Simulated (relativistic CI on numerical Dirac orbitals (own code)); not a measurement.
## Inner-shell lines of Mt76+

Calculated at this level of theory: Dirac-Coulomb-Breit CI, separate exchange-only KLI orbitals for each configuration, QED by a radiative potential, unscaled Slater integrals (own radial code, finite nucleus).

Configuration list (outside the closed core 1s2 2s2 3s2 3p6 3d10): 2p⁶4s²4p³, 2p⁵4s²4p³4d, 2p⁵4s²4p³5s, 2p⁵4s²4p³5d, 2p⁶4s4p⁴, 2p⁵4s4p⁴5s. Levels of other configurations are missing.

The table holds the strongest lines. The upper levels have an inner-shell vacancy. Auger decay, open to those above the ionisation limit, is not computed, and radiative decays to configurations outside the model are missing too. Absolute energies can be off by a few tenths of a per cent, so close lines can change order. LS names give the leading component, which can be well under half, for lower levels too. Brackets number the levels in order of energy.

| E (eV) | Upper | Lower | A (s⁻¹) | gA (s⁻¹) |
| --- | --- | --- | --- | --- |
| 25147.3 | 2p⁵4s²4p³4d ²D5/2 [34] | 2p⁶4s²4p³ ²P°3/2 [1] | 2.47e+15 | 1.48e+16 |
| 25150.8 | 2p⁵4s²4p³4d ⁴P5/2 [89] | 2p⁶4s²4p³ ⁴S°3/2 [2] | 2.79e+15 | 1.67e+16 |
| 25151.0 | 2p⁵4s²4p³4d ²F7/2 [93] | 2p⁶4s²4p³ ²D°5/2 [3] | 1.27e+15 | 1.02e+16 |
| 25153.2 | 2p⁵4s²4p³4d ²F7/2 [95] | 2p⁶4s²4p³ ²D°5/2 [3] | 1.18e+15 | 9.47e+15 |
| 25159.6 | 2p⁵4s²4p³4d ²D3/2 [109] | 2p⁶4s²4p³ ²P°1/2 [4] | 1.56e+15 | 6.26e+15 |
| 25160.8 | 2p⁵4s²4p³4d ²D5/2 [100] | 2p⁶4s²4p³ ²D°5/2 [3] | 1.12e+15 | 6.72e+15 |
| 25162.5 | 2p⁵4s²4p³4d ²P3/2 [38] | 2p⁶4s²4p³ ²P°3/2 [1] | 2.44e+15 | 9.76e+15 |
| 25164.3 | 2p⁵4s²4p³4d ²P3/2 [96] | 2p⁶4s²4p³ ⁴S°3/2 [2] | 1.40e+15 | 5.62e+15 |
| 25164.5 | 2p⁵4s²4p³4d ²D5/2 [146] | 2p⁶4s²4p³ ²P°3/2 [8] | 3.25e+15 | 1.95e+16 |
| 25165.3 | 2p⁵4s²4p³4d ²P1/2 [39] | 2p⁶4s²4p³ ²P°3/2 [1] | 2.63e+15 | 5.26e+15 |
| 25167.1 | 2p⁵4s²4p³4d ²D3/2 [113] | 2p⁶4s²4p³ ²P°1/2 [4] | 1.58e+15 | 6.34e+15 |
| 25169.0 | 2p⁵4s²4p³4d ²F7/2 [107] | 2p⁶4s²4p³ ²D°5/2 [3] | 6.61e+14 | 5.28e+15 |
| 25172.5 | 2p⁵4s²4p³4d ²D3/2 [109] | 2p⁶4s²4p³ ²D°5/2 [3] | 1.21e+15 | 4.85e+15 |
| 25179.0 | 2p⁵4s²4p³4d ²D5/2 [112] | 2p⁶4s²4p³ ²D°5/2 [3] | 1.03e+15 | 6.18e+15 |
| 27313.4 | 2p⁵4s²4p³5d ²P3/2 [174] | 2p⁶4s²4p³ ²P°3/2 [1] | 1.30e+15 | 5.18e+15 |
| 27324.2 | 2p⁵4s²4p³5d ²F7/2 [275] | 2p⁶4s²4p³ ²D°5/2 [3] | 7.52e+14 | 6.02e+15 |
| 27326.9 | 2p⁵4s²4p³5d ²D5/2 [276] | 2p⁶4s²4p³ ²D°5/2 [3] | 1.16e+15 | 6.95e+15 |
| 27328.1 | 2p⁵4s²4p³5d ²P3/2 [277] | 2p⁶4s²4p³ ²D°5/2 [3] | 1.45e+15 | 5.79e+15 |
| 27347.3 | 2p⁵4s²4p³5d ²F7/2 [291] | 2p⁶4s²4p³ ²D°5/2 [3] | 6.89e+14 | 5.51e+15 |
| 34197.0 | 2p⁵4s²4p³4d ²D3/2 [362] | 2p⁶4s²4p³ ²P°3/2 [1] | 1.99e+15 | 7.97e+15 |
| 34200.4 | 2p⁵4s²4p³4d ⁴P1/2 [363] | 2p⁶4s²4p³ ²P°3/2 [1] | 2.64e+15 | 5.27e+15 |
| 34200.7 | 2p⁵4s²4p³4d ²D5/2 [364] | 2p⁶4s²4p³ ²P°3/2 [1] | 2.59e+15 | 1.55e+16 |
| 34204.3 | 2p⁵4s²4p³4d ⁴P1/2 [378] | 2p⁶4s²4p³ ⁴S°3/2 [2] | 2.49e+15 | 4.98e+15 |
| 34205.1 | 2p⁵4s²4p³4d ²D3/2 [383] | 2p⁶4s²4p³ ²P°1/2 [4] | 1.73e+15 | 6.91e+15 |
| 34207.5 | 2p⁵4s²4p³4d ²D3/2 [379] | 2p⁶4s²4p³ ⁴S°3/2 [2] | 2.35e+15 | 9.39e+15 |
| 34208.4 | 2p⁵4s²4p³4d ²F7/2 [382] | 2p⁶4s²4p³ ²D°5/2 [3] | 2.48e+15 | 1.98e+16 |
| 34213.5 | 2p⁵4s²4p³4d ⁴G5/2 [381] | 2p⁶4s²4p³ ⁴S°3/2 [2] | 9.65e+14 | 5.79e+15 |
| 34223.5 | 2p⁵4s²4p³4d ²D5/2 [384] | 2p⁶4s²4p³ ²D°5/2 [3] | 1.38e+15 | 8.27e+15 |
| 34225.2 | 2p⁵4s²4p³4d ²P3/2 [385] | 2p⁶4s²4p³ ²D°5/2 [3] | 1.54e+15 | 6.18e+15 |
| 34232.6 | 2p⁵4s²4p³4d ²D5/2 [384] | 2p⁶4s²4p³ ⁴S°3/2 [2] | 1.16e+15 | 6.94e+15 |
| 36458.8 | 2p⁵4s²4p³5d ²D5/2 [439] | 2p⁶4s²4p³ ²P°3/2 [1] | 1.22e+15 | 7.29e+15 |
| 36461.5 | 2p⁵4s²4p³5d ²F7/2 [479] | 2p⁶4s²4p³ ²D°5/2 [3] | 6.37e+14 | 5.10e+15 |
| 36462.3 | 2p⁵4s²4p³5d ²D5/2 [480] | 2p⁶4s²4p³ ²D°5/2 [3] | 8.49e+14 | 5.10e+15 |
| 36465.9 | 2p⁵4s²4p³5d ²F5/2 [477] | 2p⁶4s²4p³ ⁴S°3/2 [2] | 9.77e+14 | 5.86e+15 |
| 36488.7 | 2p⁵4s²4p³5d ²F7/2 [488] | 2p⁶4s²4p³ ²D°5/2 [3] | 6.03e+14 | 4.82e+15 |

Cost: the calculation behind this needed 2.5 s of wall time on one thread (processor not recorded).
